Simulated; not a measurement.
Bk75+, 22 electrons, occupied as [Ar] 3d4. All-electron calculation, Dirac Kohn-Sham, PBE, spin-unpolarised, spherical densities, finite nucleus; open shells are shared between the two j in proportion to 2j + 1; Fermi nuclear charge, rms radius 5.82 fm (estimated from 0.836 A^(1/3) + 0.57 fm). Program: a radial shooting solver on a logarithmic mesh with Libxc functionals.

Radial electron density D(r) = 4 pi r^2 rho(r):

| r (bohr) | D(r) (e/bohr) |
|---|---|
| 0.0005172 | 12.91 |
| 0.0005739 | 14.85 |
| 0.0006419 | 17.24 |
| 0.0007122 | 19.77 |
| 0.0007966 | 22.85 |
| 0.0008839 | 26.09 |
| 0.0009887 | 30.01 |
| 0.001097 | 34.10 |
| 0.001227 | 39.02 |
| 0.001362 | 44.09 |
| 0.001523 | 50.12 |
| 0.00169 | 56.25 |
| 0.00189 | 63.43 |
| 0.002097 | 70.62 |
| 0.002327 | 78.27 |
| 0.002603 | 86.95 |
| 0.002888 | 95.33 |
| 0.00323 | 104.5 |
| 0.003585 | 113.1 |
| 0.004009 | 122.1 |
| 0.004449 | 130.0 |
| 0.004976 | 137.7 |
| 0.005521 | 143.9 |
| 0.006176 | 149.1 |
| 0.006853 | 152.4 |
| 0.007665 | 154.0 |
| 0.008505 | 153.7 |
| 0.009437 | 151.8 |
| 0.01056 | 148.2 |
| 0.01171 | 143.8 |
| 0.0131 | 139.0 |
| 0.01454 | 135.1 |
| 0.01626 | 132.6 |
| 0.01804 | 132.6 |
| 0.02018 | 135.9 |
| 0.02239 | 141.9 |
| 0.02504 | 151.1 |
| 0.02779 | 160.7 |
| 0.03083 | 169.7 |
| 0.03449 | 176.2 |
| 0.03827 | 177.4 |
| 0.0428 | 172.0 |
| 0.0475 | 160.9 |
| 0.05312 | 144.1 |
| 0.05895 | 127.0 |
| 0.06593 | 111.3 |
| 0.07316 | 102.1 |
| 0.08183 | 99.71 |
| 0.0908 | 103.1 |
| 0.1016 | 109.0 |
| 0.1127 | 111.8 |
| 0.125 | 108.3 |
| 0.1399 | 95.92 |
| 0.1552 | 77.87 |
| 0.1736 | 55.44 |
| 0.1926 | 35.97 |
| 0.2154 | 19.68 |
| 0.239 | 9.788 |
| 0.2674 | 3.917 |
| 0.2967 | 1.416 |
| 0.3318 | 0.3879 |
| 0.3682 | 0.09511 |
| 0.4118 | 0.01643 |
| 0.457 | 0.002508 |

D(r) has 3 maxima, at r = 0.00791, 0.0371, 0.113 bohr, and minima at 0.0171, 0.0805 bohr, inside which lie 2.12, 11.03 electrons.

Timing: the calculation behind this took 0.09 s on one thread (processor not recorded).
